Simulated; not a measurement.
Consider the formal exchange of groups at the Se–Si bond: `N=C(O)[SiH2][SeH]` + `B[SiH2]F` → `B[SiH](F)[SeH]` + `N=C(O)[SiH3]`.

Computed with an electronic-structure code on PBE0-D4/def2-TZVP structures; ΔE is electronic, products minus reactants. CCSD(T)/CBS adds triple-zeta CCSD(T) − MP2 to the extrapolated MP2 energy (def2 sets, frozen cores). Functionals use def2-TZVPP. For Se outer-core shells are correlated without core-valence functions, which leaves a few kJ/mol of doubt a bond. Scalar relativity is left out up to krypton. Each species was taken in one conformer, which may not be the lowest. Close contacts that the SMILES don't draw, and that count in the energies: Se···B 2.25 Å in `B[SiH](F)[SeH]`.

CCSD(T)/CBS gives -36.8 kJ/mol.

**Question.** Another level gave -53.9 kJ/mol. Which?
A. CCSD/def2-TZVPP
B. r2SCAN-D4/def2-TZVPP
C. ωB97M-V/def2-TZVPP
D. B2PLYP/def2-TZVPP

**Answer.** B. r2SCAN-D4 -53.9, B2PLYP -35.9, ωB97M-V -43.2, CCSD/def2-TZVPP -28.4 kJ/mol.

Largest T1 diagnostic among the species: 0.014.

In def2-TZVPP, CCSD(T) changes the Hartree–Fock value by −57.6 kJ/mol (the triples alone add −9.6 kJ/mol) and MP2 changes it by −64.6 kJ/mol. From PBE to PBE0 (25 % exact exchange), in def2-TZVPP and without D4, ΔE moves by +11.8 kJ/mol.

CCSD(T)/CBS has its own doubt, a few kJ/mol and more with outer-core shells, so smaller differences from it don't rank the levels.

Wall times of runs on species here (7 to 10 atoms): PBE0-D4/def2-TZVPP single point (4 runs), 1.1 to 4.3 s each; r2SCAN-D4/def2-TZVPP single point (4 runs), 1.8 to 6.5 s each; PBE0-D4/def2-TZVP relaxation (4 runs), 6.5 to 83 s each; CCSD(T)/def2-TZVPP single point (4 runs), 11 s to 4.8 min each. They ran on 2 to 4 threads of various Arm Neoverse and Intel Xeon processors. The hosts were shared with other jobs. The program was a development build.
